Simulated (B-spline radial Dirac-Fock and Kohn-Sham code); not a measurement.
## Magnetic form factor of the 4f shell of Cf⁴⁸⁺

System: californium as Cf⁴⁸⁺ in the configuration [Kr] 4d10 4f4.

The run's input, task.json:

```json
{"items": [{
  "Z": 98,
  "q": 48,
  "cfg": [[1, 0, 2], [2, 0, 2], [2, 1, 6], [3, 0, 2], [3, 1, 6], [3, 2, 10], [4, 0, 2], [4, 1, 6], [4, 2, 10], [4, 3, 4]],
  "A": 251,
  "rrms": 5.8435,
  "do": ["scatter"],
  "s": [0.0, 0.09, 0.1, 0.12, 0.14, 0.16, 0.19, 0.22, 0.25, 0.3, 0.34, 0.4, 0.47, 0.55, 0.64, 0.75, 0.88, 1.02, 1.2, 1.4, 1.63, 1.91, 2.23],
  "pz": [0, 0.1, 0.2, 0.3, 0.4, 0.5, 0.6, 0.8, 1.0, 1.2, 1.4, 1.6, 1.8, 2.0, 2.5, 3.0, 4.0, 5.0, 7.0, 10.0, 15.0, 20.0, 30.0, 40.0, 60.0, 100.0],
  "hv_scatter": [2000, 5000, 8047.8, 17479.3, 20000, 50000, 100000, 500000]
}]}
```

Run with: `python xray_run.py task.json out`

Level of theory: configuration-average Dirac-Fock orbitals; a radial finite-basis atomic code. ⟨j_K⟩ is the integral of the 4f radial density with the spherical Bessel function j_K(4πsr), s = sin θ/λ.

Hund's rules give S = 2, L = 6, J = 4 for 4f4, so g = 0.600, and the dipole approximation is F = ⟨j0⟩ + C₂⟨j2⟩ with C₂ = (2 − g)/g = 2.333.

```tsv
s (Å⁻¹)	⟨j0⟩	⟨j2⟩	⟨j4⟩	⟨j6⟩	F (dipole)
0	1.0000	0.0000	0.0000	0.0000	1.0000
0.09	0.9948	0.0021	0.0000	0.0000	0.9997
0.1	0.9936	0.0025	0.0000	0.0000	0.9996
0.12	0.9909	0.0036	0.0000	0.0000	0.9994
0.14	0.9876	0.0050	0.0000	0.0000	0.9991
0.16	0.9838	0.0065	0.0000	0.0000	0.9989
0.19	0.9772	0.0091	0.0000	0.0000	0.9984
0.22	0.9696	0.0121	0.0001	0.0000	0.9978
0.25	0.9609	0.0155	0.0001	0.0000	0.9971
0.3	0.9442	0.0221	0.0002	0.0000	0.9957
0.34	0.9288	0.0280	0.0003	0.0000	0.9943
0.4	0.9028	0.0381	0.0006	0.0000	0.9916
0.47	0.8681	0.0512	0.0011	0.0000	0.9877
0.55	0.8237	0.0678	0.0020	0.0000	0.9819
0.64	0.7686	0.0877	0.0035	0.0001	0.9732
0.75	0.6958	0.1130	0.0062	0.0002	0.9593
0.88	0.6052	0.1424	0.0108	0.0005	0.9375
1.02	0.5066	0.1715	0.0177	0.0011	0.9068
1.2	0.3848	0.2021	0.0292	0.0026	0.8563
1.4	0.2639	0.2241	0.0449	0.0054	0.7867
```

Radial moments of the shell: ⟨r²⟩ = 0.08650, ⟨r⁴⟩ = 0.01181, ⟨r⁶⟩ = 0.002345 in powers of bohr.

Values without a named source are computed, but for edge energies of neutral atoms, which are taken from tables.
